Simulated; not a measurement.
# Nudged elastic band run: FH4O2Si

Input:

```yaml
crystal:
  periodic: [false, false, false]
  atoms:
    - { symbol: Si, position_ang: [0.275962, -0.498457, 0.44013] }
    - { symbol: H, position_ang: [-1.649084, 1.939244, 2.381184] }
    - { symbol: H, position_ang: [1.608144, -0.603193, -0.210322] }
    - { symbol: F, position_ang: [-0.483285, 0.800154, -0.209303] }
    - { symbol: O, position_ang: [-0.727986, -1.809772, 0.223329] }
    - { symbol: H, position_ang: [-1.263585, -1.806382, -0.588529] }
    - { symbol: O, position_ang: [0.549624, -0.30954, 2.060719] }
    - { symbol: H, position_ang: [-0.233491, -0.423155, 2.627693] }
magnetization:
  spin_polarized: true
  initial_magnetization: 1
basis:
  gaussian: { orbitals: def2-SVP }
hamiltonian:
  xc: pbe
  dispersion: d4
neb:
  order_check: false
  images: 7
  f_tol: 0.05
  max_iterations: 60
  final_atoms:
    - { symbol: Si, position_ang: [0.04794636, 0.08720661, 0.08643907] }
    - { symbol: H, position_ang: [-0.63585084, 0.83846288, 2.69407138] }
    - { symbol: H, position_ang: [1.53279186, -0.14817178, 0.2486839] }
    - { symbol: F, position_ang: [-0.20233262, 0.06796062, -1.55949741] }
    - { symbol: O, position_ang: [-0.84700837, -1.29202233, 0.57228792] }
    - { symbol: H, position_ang: [-1.27825028, -1.7311704, -0.18453397] }
    - { symbol: O, position_ang: [0.0101476, 0.13498355, 2.4875475] }
    - { symbol: H, position_ang: [-0.5511447, -0.66835015, 2.37990261] }
  initial_path:
    images:
      - { positions_ang: [[0.275962, -0.498457, 0.44013], [-1.649084, 1.939244, 2.381184], [1.608144, -0.603193, -0.210322], [-0.483285, 0.800154, -0.209303], [-0.727986, -1.809772, 0.223329], [-1.263585, -1.806382, -0.588529], [0.549624, -0.30954, 2.060719], [-0.233491, -0.423155, 2.627693]] }
      - { positions_ang: [[0.23277913, -0.41300105, 0.32695001], [-1.25288548, 1.48624784, 2.20222247], [1.5855995, -0.52883515, -0.24314349], [-0.48798974, 0.86772576, -0.36204167], [-0.72574219, -1.74741516, 0.06067779], [-1.26695913, -1.82181039, -0.3523621], [0.36406192, -0.14596893, 2.28323125], [-0.37256501, -0.40804392, 2.80936675]] }
      - { positions_ang: [[0.18959625, -0.3275451, 0.21377001], [-0.85668697, 1.03325168, 2.02326094], [1.56305501, -0.45447731, -0.27596498], [-0.49269449, 0.93529753, -0.51478034], [-0.72349838, -1.68505832, -0.10197343], [-1.27033325, -1.83723879, -0.1161952], [0.17849985, 0.01760215, 2.5057435], [-0.51163902, -0.39293284, 2.9910405]] }
      - { positions_ang: [[0.14641338, -0.24208915, 0.10059002], [-0.46048845, 0.58025552, 1.84429941], [1.54051051, -0.38011946, -0.30878647], [-0.49739923, 1.00286929, -0.66751902], [-0.72125457, -1.62270148, -0.26462464], [-1.27370738, -1.85266718, 0.1199717], [-0.00706223, 0.18117322, 2.72825575], [-0.65071304, -0.37782176, 3.17271425]] }
      - { positions_ang: [[0.10323051, -0.15663321, -0.01258998], [-0.06428993, 0.12725935, 1.66533788], [1.51796602, -0.30576161, -0.34160796], [-0.50210397, 1.07044106, -0.82025769], [-0.71901076, -1.56034464, -0.42727586], [-1.27708151, -1.86809558, 0.3561386], [-0.19262431, 0.3447443, 2.950768], [-0.78978705, -0.36271068, 3.354388]] }
      - { positions_ang: [[0.08940947, -0.09567325, 0.01216728], [-0.20718016, 0.30506023, 1.92252126], [1.52167248, -0.26636415, -0.19403499], [-0.42716114, 0.81982095, -1.00506762], [-0.75101016, -1.49326406, -0.17738491], [-1.2773737, -1.83386428, 0.22097046], [-0.14193133, 0.29230411, 2.83496288], [-0.73012646, -0.43912054, 3.11076665]] }
      - { positions_ang: [[0.07558844, -0.0347133, 0.03692455], [-0.35007039, 0.48286112, 2.17970463], [1.52537894, -0.2269667, -0.04646203], [-0.3522183, 0.56920084, -1.18987755], [-0.78300956, -1.42618349, 0.07250603], [-1.27766589, -1.79963299, 0.08580232], [-0.09123835, 0.23986393, 2.71915775], [-0.67046587, -0.51553041, 2.8671453]] }
      - { positions_ang: [[0.0617674, 0.02624666, 0.06168181], [-0.49296062, 0.660662, 2.436888], [1.5290854, -0.18756924, 0.10111094], [-0.27727546, 0.31858073, -1.37468748], [-0.81500897, -1.35910291, 0.32239698], [-1.27795809, -1.7654017, -0.04936583], [-0.04054538, 0.18742374, 2.60335263], [-0.61080529, -0.59194028, 2.62352395]] }
      - { positions_ang: [[0.04794636, 0.08720661, 0.08643907], [-0.63585084, 0.83846288, 2.69407138], [1.53279186, -0.14817178, 0.2486839], [-0.20233262, 0.06796062, -1.55949741], [-0.84700837, -1.29202233, 0.57228792], [-1.27825028, -1.7311704, -0.18453397], [0.0101476, 0.13498355, 2.4875475], [-0.5511447, -0.66835015, 2.37990261]] }
```

Command:

```bash
$ dft run input.yaml --threads 2 --pin off --max-ram 3072MiB --backend cpu --events-out ev --progress --plain --runs-dir out
```

Output, in part (warnings, iteration lines, the closing report on the highest movable image, with atoms numbered from 0):

```
NEB end point (image 0): max|allowed force component| = 2.637e-2 eV/Å (the criterion of neb.relax_end_points is 1.000e-2)
NEB end point (image 8): max|allowed force component| = 1.416e-2 eV/Å (the criterion of neb.relax_end_points is 1.000e-2)
NEB iter   1: max|band force component| = 1.030e2 eV/Å  barrier→ = 16.2910 eV  barrier← = 16.1591 eV  Δτ_max = 0.2000 Å  (284 SCF iters)
NEB iter   2: max|band force component| = 1.576e1 eV/Å  barrier→ = 2.7848 eV  barrier← = 2.6529 eV  Δτ_max = 0.2000 Å  (244 SCF iters)
NEB iter   3: max|band force component| = 9.289e0 eV/Å  barrier→ = 1.4645 eV  barrier← = 1.3327 eV  Δτ_max = 0.1995 Å  (238 SCF iters)
NEB iter   4: max|band force component| = 4.635e0 eV/Å  barrier→ = 1.1844 eV  barrier← = 1.0525 eV  Δτ_max = 0.2000 Å  (234 SCF iters)
NEB iter   5: max|band force component| = 4.671e0 eV/Å  barrier→ = 0.8326 eV  barrier← = 0.7008 eV  Δτ_max = 0.1036 Å  (239 SCF iters)
NEB iter   6: max|band force component| = 3.065e0 eV/Å  barrier→ = 0.9774 eV  barrier← = 0.8455 eV  Δτ_max = 0.1010 Å  (220 SCF iters)
NEB iter   7: max|band force component| = 1.268e0 eV/Å  barrier→ = 0.9876 eV  barrier← = 0.8557 eV  Δτ_max = 0.2000 Å  (212 SCF iters)
NEB iter   8: max|band force component| = 1.240e0 eV/Å  barrier→ = 0.9120 eV  barrier← = 0.7802 eV  Δτ_max = 0.1014 Å  (224 SCF iters)
NEB iter   9: max|band force component| = 1.107e0 eV/Å  barrier→ = 0.8164 eV  barrier← = 0.6845 eV  Δτ_max = 0.0998 Å  (210 SCF iters)
NEB iter  10: max|band force component| = 1.216e0 eV/Å  barrier→ = 0.7341 eV  barrier← = 0.6022 eV  Δτ_max = 0.0509 Å  (213 SCF iters)
NEB iter  11: max|band force component| = 5.979e-1 eV/Å  barrier→ = 0.6652 eV  barrier← = 0.5333 eV  Δτ_max = 0.1016 Å  (210 SCF iters)
NEB iter  12: max|band force component| = 6.140e-1 eV/Å  barrier→ = 0.5952 eV  barrier← = 0.4633 eV  Δτ_max = 0.0503 Å  (209 SCF iters)
NEB iter  13: max|band force component| = 5.349e-1 eV/Å  barrier→ = 0.5711 eV  barrier← = 0.4392 eV  CI = image 3  Δτ_max = 0.0502 Å  (208 SCF iters)
NEB iter  14: max|band force component| = 5.025e-1 eV/Å  barrier→ = 0.5770 eV  barrier← = 0.4451 eV  CI = image 3  Δτ_max = 0.0507 Å  (211 SCF iters)
NEB iter  15: max|band force component| = 4.986e-1 eV/Å  barrier→ = 0.5544 eV  barrier← = 0.4225 eV  CI = image 3  Δτ_max = 0.1010 Å  (212 SCF iters)
NEB iter  16: max|band force component| = 6.593e-1 eV/Å  barrier→ = 0.5154 eV  barrier← = 0.3836 eV  CI = image 3  Δτ_max = 0.1016 Å  (207 SCF iters)
NEB iter  17: max|band force component| = 8.372e-1 eV/Å  barrier→ = 0.5152 eV  barrier← = 0.3833 eV  CI = image 3  Δτ_max = 0.2000 Å  (211 SCF iters)
NEB iter  18: max|band force component| = 1.273e0 eV/Å  barrier→ = 0.6226 eV  barrier← = 0.4907 eV  CI = image 3  Δτ_max = 0.1004 Å  (229 SCF iters)
NEB iter  19: max|band force component| = 1.625e0 eV/Å  barrier→ = 0.7469 eV  barrier← = 0.6151 eV  CI = image 3  Δτ_max = 0.1979 Å  (211 SCF iters)
NEB iter  20: max|band force component| = 1.576e0 eV/Å  barrier→ = 0.9271 eV  barrier← = 0.7952 eV  CI = image 3  Δτ_max = 0.1994 Å  (227 SCF iters)
NEB iter  21: max|band force component| = 1.224e0 eV/Å  barrier→ = 0.9484 eV  barrier← = 0.8165 eV  CI = image 3  Δτ_max = 0.2000 Å  (212 SCF iters)
NEB iter  22: max|band force component| = 1.344e0 eV/Å  barrier→ = 0.8547 eV  barrier← = 0.7229 eV  CI = image 3  Δτ_max = 0.1966 Å  (211 SCF iters)
NEB iter  23: max|band force component| = 9.240e-1 eV/Å  barrier→ = 0.8899 eV  barrier← = 0.7580 eV  CI = image 3  Δτ_max = 0.2000 Å  (218 SCF iters)
NEB iter  24: max|band force component| = 9.625e-1 eV/Å  barrier→ = 0.9336 eV  barrier← = 0.8017 eV  CI = image 3  Δτ_max = 0.1008 Å  (223 SCF iters)
NEB iter  25: max|band force component| = 4.763e-1 eV/Å  barrier→ = 0.9475 eV  barrier← = 0.8157 eV  CI = image 3  Δτ_max = 0.2000 Å  (207 SCF iters)
NEB iter  26: max|band force component| = 6.452e-1 eV/Å  barrier→ = 0.9632 eV  barrier← = 0.8313 eV  CI = image 3  Δτ_max = 0.1004 Å  (221 SCF iters)
NEB iter  27: max|band force component| = 1.580e-1 eV/Å  barrier→ = 0.9630 eV  barrier← = 0.8312 eV  CI = image 3  Δτ_max = 0.1840 Å  (212 SCF iters)
NEB iter  28: max|band force component| = 5.381e-1 eV/Å  barrier→ = 0.9621 eV  barrier← = 0.8302 eV  CI = image 3  Δτ_max = 0.0990 Å  (211 SCF iters)
NEB iter  29: max|band force component| = 1.317e-1 eV/Å  barrier→ = 0.9616 eV  barrier← = 0.8297 eV  CI = image 3  Δτ_max = 0.1170 Å  (205 SCF iters)
NEB iter  30: max|band force component| = 1.147e-1 eV/Å  barrier→ = 0.9615 eV  barrier← = 0.8296 eV  CI = image 3  Δτ_max = 0.1141 Å  (201 SCF iters)
NEB iter  31: max|band force component| = 1.327e-1 eV/Å  barrier→ = 0.9614 eV  barrier← = 0.8295 eV  CI = image 3  Δτ_max = 0.0571 Å  (201 SCF iters)
NEB iter  32: max|band force component| = 9.208e-2 eV/Å  barrier→ = 0.9614 eV  barrier← = 0.8295 eV  CI = image 3  Δτ_max = 0.0572 Å  (200 SCF iters)
NEB iter  33: max|band force component| = 1.097e-1 eV/Å  barrier→ = 0.9614 eV  barrier← = 0.8295 eV  CI = image 3  Δτ_max = 0.0289 Å  (199 SCF iters)
NEB iter  34: max|band force component| = 6.719e-2 eV/Å  barrier→ = 0.9614 eV  barrier← = 0.8295 eV  CI = image 3  Δτ_max = 0.0288 Å  (193 SCF iters)
NEB iter  35: max|band force component| = 2.793e-2 eV/Å  barrier→ = 0.9614 eV  barrier← = 0.8295 eV  CI = image 3  Δτ_max = 0.0000 Å  (401 SCF iters)
Total energy: -14735.27048515 eV, -541.5112024041 hartree
Atom 0 at    -0.135009    -0.342711     0.293863 Å, force    -0.000021    -0.000490     0.000003 eV/Å
Atom 1 at     0.637374     0.783673     2.815984 Å, force     0.000098    -0.000035    -0.000067 eV/Å
Atom 2 at     1.300477    -0.100321    -0.018271 Å, force     0.000035     0.000008    -0.000005 eV/Å
Atom 3 at    -1.009497     0.788310    -0.522786 Å, force    -0.000280     0.000406    -0.000170 eV/Å
Atom 4 at    -0.394378    -1.898127    -0.284947 Å, force     0.000241     0.000066     0.000326 eV/Å
Atom 5 at    -1.296697    -2.238079    -0.141390 Å, force    -0.000013     0.000156    -0.000037 eV/Å
Atom 6 at    -0.067035     0.165641     2.076277 Å, force     0.000120    -0.000105     0.000064 eV/Å
Atom 7 at    -0.958937     0.130513     2.506172 Å, force    -0.000180    -0.000005    -0.000115 eV/Å
Dipole moment:    -0.321687    -0.163967     0.391667 e Å
```

The forces met the threshold. The profile has 2 maxima (images 3, 7) with wells between them (image 5): this band takes more than one step, which may be the mechanism or a detour left from its start path. A vibrational analysis at the climbing image gives one clearly imaginary mode, 947i cm⁻¹: a first-order saddle point.

Final band (atoms are numbered from 1 in the order of the input):

```tsv
image	path coordinate (Å)	energy (eV)	Si1–O7 (Å)	H2–O7 (Å)
0	0.00	0.00	1.65	3.16
1	1.86	0.01	1.65	2.93
2	3.72	0.01	1.67	3.58
3	5.58	0.96	1.85	1.19
4	6.93	0.29	2.48	0.98
5	8.29	0.19	2.61	0.98
6	9.64	0.33	2.72	0.98
7	11.00	0.34	2.79	0.98
8	12.35	0.13	2.40	0.98
```

Run time: 5.9 min on 2 threads of Arm Neoverse V2, with other jobs on the host, peak memory 0.16 GiB.
